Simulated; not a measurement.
Reactions of `CC(F)[TeH]`.

Calculated with an electronic-structure code (gas phase, PBE0-D4/def2-TZVP geometries, no zero-point term in ΔE). CBS: MP2 limit from def2 TZ/QZ plus the TZ coupled-cluster correction, frozen cores. def2 core potentials past Kr. For Ge, I, Te outer-core shells are correlated without core-valence functions, which leaves a few kJ/mol of doubt a bond. Scalar relativity is left out up to krypton. One conformer a species, not always the lowest.

**Question.** Order these by ΔE at CCSD(T)/CBS, lowest first. (Estimate.)
A. `CC(F)[TeH]` + `C[SiH](O)F` → `C[Si](O)(F)[TeH]` + `CCF`
B. `CC(F)[TeH]` + `C=[C]([SiH3])[GeH3]` → `C=[C]([GeH3])[TeH]` + `CC(F)[SiH3]`
C. `CC(F)[TeH]` + `BI` → `B[TeH]` + `CC(F)I`

**Answer.** A (-106.7 kJ/mol), C (-7.9 kJ/mol), B (+9.1 kJ/mol).

Largest T1 diagnostic: 0.015, for `B[TeH]`.

Wall times of runs on species here: PBE0-D4/def2-TZVP vibrational analysis (7 runs), 7.5 s to 3.2 min each. They ran on 2 to 4 threads of Arm Neoverse V1 or virtual AMD Turin (where recorded). Some shared hosts; development build.
